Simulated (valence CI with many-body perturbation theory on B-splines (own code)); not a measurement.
Results of a calculation; reference values are marked as such.
# Th77+: what each term of the Hamiltonian does

Method: configuration interaction combined with many-body perturbation theory (CI+MBPT): three valence electrons over a frozen Dirac-Fock core [Ne], radial functions for each j: 11 s, 11 p, 9 d, 7 f, 5 g, 2 h, 1 i, with the one-electron correlation potential Σ1 (screened to all orders), the two-electron term Σ2, the three-electron term Σ3, Breit, model QED; selected single and double excitations, second order for the rest (own B-spline code, finite nucleus).

No measured spectrum was set against this ion. As an estimate, large intervals hold to a few tenths of a per cent, small ones and those within an open d or f shell to about a per cent.

Each rung adds one term. CI alone is the Dirac-Coulomb CI over the frozen core; QED comes last and gives the full result, which names the levels. Energies are above (3s^2 3p1/2) J=1/2 on the same rung, in × 10³ cm⁻¹.

Levels are named by their leading jj configuration (3d3/2^4 stands for four electrons in 3d with j = 3/2), which in mixed levels can hold well under half, so a name can repeat and another be missing. Letters in brackets count levels of one name in rising energy.

```tsv
Level	CI alone
(3s 3p1/2^2) J=1/2	1889.7
(3s^2 3p3/2) J=3/2	7696.2
(3s 3p1/2 3p3/2) J=3/2 [a]	9253.1
(3s 3p1/2 3p3/2) J=5/2	9462.0
(3s 3p1/2 3p3/2) J=3/2 [b]	9643.5
(3s 3p1/2 3p3/2) J=1/2	9769.1
(3s^2 3d3/2) J=3/2	10188
(3s 3p1/2 3d3/2) J=3/2 [a]	11428
(3p1/2^2 3p3/2) J=3/2	11590
(3s 3p1/2 3d3/2) J=5/2	11668
(3s^2 3d5/2) J=5/2	11725
(3s 3p1/2 3d3/2) J=1/2	11946
(3s 3p1/2 3d3/2) J=3/2 [b]	12061
(3s 3p1/2 3d5/2) J=5/2 [a]	13320
(3s 3p1/2 3d5/2) J=7/2	13498
(3s 3p1/2 3d5/2) J=5/2 [b]	13594
```

Problem. What do these energies become with core correlation, Breit and QED?

Solution. (3s 3p1/2^2) J=1/2 1883.3 (-6.38); (3s^2 3p3/2) J=3/2 7618.1 (-78.08); (3s 3p1/2 3p3/2) J=3/2 [a] 9169.6 (-83.52); (3s 3p1/2 3p3/2) J=5/2 9364.6 (-97.39); (3s 3p1/2 3p3/2) J=3/2 [b] 9547.6 (-95.88); (3s 3p1/2 3p3/2) J=1/2 9679.9 (-89.26); (3s^2 3d3/2) J=3/2 10077 (-111.57); (3s 3p1/2 3d3/2) J=3/2 [a] 11318 (-110.28); (3p1/2^2 3p3/2) J=3/2 11483 (-107.68); (3s 3p1/2 3d3/2) J=5/2 11540 (-128.41); (3s^2 3d5/2) J=5/2 11582 (-143.73); (3s 3p1/2 3d3/2) J=1/2 11828 (-117.49); (3s 3p1/2 3d3/2) J=3/2 [b] 11941 (-119.94); (3s 3p1/2 3d5/2) J=5/2 [a] 13172 (-148.14); (3s 3p1/2 3d5/2) J=7/2 13334 (-164.63); (3s 3p1/2 3d5/2) J=5/2 [b] 13437 (-156.86).

Problem. How does the ionisation energy move along the ladder, and which term matters most?

Solution. CI alone 10993, + Σ1 10995, + Σ2 10995, + Σ3 10995, + Breit 10974, + QED 10972 eV. The largest step is Breit, -21 eV. NIST lists 10970 ± 120 eV (theoretical).

Run time: the calculation behind this took 83 s of wall time on one thread of Arm Neoverse V2. The host was shared, so the time is rough.
